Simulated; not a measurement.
`[AlH2][SiH2][SiH2][SiH3]`. The species carries charge 0 and has multiplicity 1.

Z-matrix (Å, degrees):
```
Si
Si 1 2.337
Al 1 2.466 2 96.3
H 1 1.490 2 111.5 3 123.1
H 1 1.491 2 107.2 3 -118.5
Si 2 2.336 1 95.5 3 35.5
H 2 1.489 1 111.5 3 -74.9
H 2 1.488 1 120.7 3 154.7
H 3 1.590 1 116.2 2 69.8
H 3 1.588 1 121.4 2 -122.2
H 6 1.485 2 112.9 1 69.8
H 6 1.486 2 120.6 1 -157.5
H 6 1.531 2 104.8 1 -42.2
```

(1) List the harmonic frequencies (cm⁻¹, unscaled) at PBE0-D4/def2-TZVP. (Best estimate.)

(2) Is this a minimum?

(3) Give the ideal-gas thermochemistry at 298.15 K and 1 bar (rigid rotor, harmonic oscillator; point group C1, symmetry number 1).

(4) And at 400, 500, 600, 800 and 1000 K?

Results:

(1) The calculation gave: 51, 80, 155, 191, 282, 336, 376, 383, 409, 423, 441, 504, 514, 554, 618, 638, 672, 706, 750, 875, 904, 907, 930, 1010, 1900, 1915, 2012, 2192, 2203, 2207, 2219, 2227, 2242.

(2) Yes, all 33 modes are real.

(3) Zero-point energy 190.4 kJ/mol; H(298) − E = 217.7 kJ/mol; entropy 392.2 J/(mol·K), of which translation 168.6, rotation 118.5, vibration 105.0; G(298) − E = 100.8 kJ/mol. Modes under 100 cm⁻¹ are hindered rotations or soft bends, so the harmonic entropy is rough.

(4) 
```json
{"T (K)": "400", "H − E (kJ/mol)": "234.8", "S (J/mol/K)": "441.2", "G − E (kJ/mol)": "58.3"}
{"T (K)": "500", "H − E (kJ/mol)": "253.9", "S (J/mol/K)": "483.7", "G − E (kJ/mol)": "12.0"}
{"T (K)": "600", "H − E (kJ/mol)": "274.7", "S (J/mol/K)": "521.7", "G − E (kJ/mol)": "-38.3"}
{"T (K)": "800", "H − E (kJ/mol)": "320.6", "S (J/mol/K)": "587.4", "G − E (kJ/mol)": "-149.4"}
{"T (K)": "1000", "H − E (kJ/mol)": "370.5", "S (J/mol/K)": "643.1", "G − E (kJ/mol)": "-272.6"}
```

Wall-clock times of runs on this molecule (13 atoms): PBE0-D4/def2-TZVP relaxation, 22 s; PBE0-D4/def2-TZVP vibrational analysis, 4 min. They ran on 4 threads of Arm Neoverse V1. The hosts were shared with other jobs. The program was a development build.
